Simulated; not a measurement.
The same path of CH4ClFSi (8 atoms, charge 0, multiplicity 1) was run twice with different band settings. Lost on the way: Si1–H2, Si1–C3. Made: H2–C3.

Computed with an electronic-structure code, RKS PBE-D4/def2-SVP.

Relaxed end points:

```xyz
8
Properties=species:S:1:pos:R:3
Si 0.180 -0.047 0.397
H -0.277 -0.262 1.806
C 2.030 0.006 0.191
H 2.484 -0.948 0.525
H 2.295 0.166 -0.873
H 2.466 0.831 0.790
F -0.462 1.369 -0.113
Cl -0.612 -1.556 -0.784
```

```xyz
8
Properties=species:S:1:pos:R:3
Si -1.162 -0.038 0.124
H 1.518 0.068 1.660
C 2.148 0.060 0.748
H 2.073 -0.927 0.253
H 1.809 0.849 0.050
H 3.198 0.252 1.040
F -0.686 1.106 -0.966
Cl -0.795 -1.810 -0.970
```

Common settings: spring 5.0 eV/Å²; optimiser quadratic models (default); start path through a guess of the saddle point; force threshold 0.05 eV/Å; iteration limit 60; end points relaxed.

| run | movable images | climbing image |
| --- | --- | --- |
| 1 | 9 | yes |
| 2 | 6 | no |

(1) What does each run give, and how far can it be trusted?

Results:

(1) Run 1: converged after 14 iterations, highest image 3.276 eV above the first end. Neighbouring images differ by up to 1.4 eV, so the band resolves the path poorly. A vibrational analysis at the climbing image gives one clearly imaginary mode, 1233i cm⁻¹: a first-order saddle point.
Run 2: converged after 11 iterations, highest image 3.123 eV above the first end. Neighbouring images differ by up to 2.2 eV, so the band resolves the path poorly. No image climbed, so the highest image needn't sit at the top of the path.
The orbitals stay closed-shell, which can raise the energy where a bond breaks towards radicals; this wasn't checked here.

Wall time of the runs: PBE-D4/def2-SVP relaxation (2 runs, 8 atoms), 11 s each; PBE-D4/def2-SVP vibrational analysis, 31 s; PBE-D4/def2-SVP path search (2 runs, 8 atoms), 73 s to 2.2 min each. They ran on 2 threads of Arm Neoverse V2. Launch command: `dft run input.yaml --threads 2 --pin off --max-ram 3072MiB --backend cpu --events-out ev --progress --plain --runs-dir out`. This isn't a like-for-like benchmark. The hosts were shared, so the times are rough. The program was a development build.
